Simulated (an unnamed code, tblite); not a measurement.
Cost and result up the ladder for Ta(NSiMe3)(CH2SiH3)3 (C₆H₂₄NSi₄Ta) (36 atoms). Charge 0, multiplicity 1. Geometry: r2SCAN-D4/def2-SVP.

Cartesian coordinates in Å:
```
Ta 0.509 -1.450 -0.414
N -0.060 0.174 0.048
Si -0.619 1.773 0.504
C -0.683 1.874 2.380
C -2.332 2.038 -0.222
C 0.583 3.046 -0.178
H 0.314 1.699 2.817
H -1.031 2.866 2.713
H -1.370 1.117 2.792
H -2.726 3.035 0.040
H -2.311 1.960 -1.321
H -3.041 1.283 0.156
H 1.597 2.886 0.226
H 0.644 2.981 -1.276
H 0.271 4.070 0.086
C 2.336 -1.750 0.694
Si 3.389 -0.203 0.838
H 2.059 -2.087 1.714
H 2.902 -2.577 0.215
H 3.487 0.489 -0.487
H 2.776 0.741 1.819
H 4.792 -0.496 1.279
C 0.808 -1.358 -2.549
Si -0.491 -0.341 -3.444
H 1.803 -0.904 -2.734
H 0.841 -2.398 -2.939
H -1.861 -0.680 -2.940
H -0.249 1.113 -3.209
H -0.500 -0.585 -4.924
C -1.074 -2.795 0.169
Si -1.896 -2.333 1.792
H -1.840 -2.779 -0.633
H -0.659 -3.823 0.209
H -0.864 -1.994 2.823
H -2.778 -1.144 1.597
H -2.726 -3.446 2.358
```

The unnamed code on 4 threads of Arm Neoverse V1 on a shared host; xTB runs through tblite on one thread. Times are rough, summed over both states, and most runs start from the orbitals of an earlier one. PBE0-D4/def2-SVP serves as the yardstick here, not as an exact answer. The other state is a triplet at its own geometry.

In the def2 sets Ta takes a core potential; there is no spin–orbit coupling. The xTB rows come from tblite.

xTB has no spin-polarisation term.

```csv
level,functions,triplet − singlet (eV),difference from PBE0-D4/def2-SVP (eV)
PBE0-D4/def2-SVP,322,3.04,0.00
GFN2-xTB,97,2.50,-0.54
PBE-D4/def2-SVP (with forces),322,2.98,-0.06
GFN1-xTB,121,2.27,-0.77
r2SCAN-D4/def2-SVP,322,2.94,-0.10
```

**Question.** Estimate how long each takes.

**Answer.** PBE-D4/def2-SVP (with forces) 38 s; PBE0-D4/def2-SVP 47 s; r2SCAN-D4/def2-SVP 77 s. On shared hardware such times vary by a factor of up to 3.

Wall times with 36 atoms in the input: PBE-D4/def2-SVP single point in the unnamed code (2 runs), 14 to 24 s each on 4 threads; PBE0-D4/def2-SVP single point in the unnamed code (2 runs), 23 to 24 s each on 4 threads; r2SCAN-D4/def2-SVP single point in the unnamed code (2 runs), 21 to 56 s each on 4 threads. They ran on Arm Neoverse V1. The machines were shared, so the times are rough. The unnamed code was a development build.
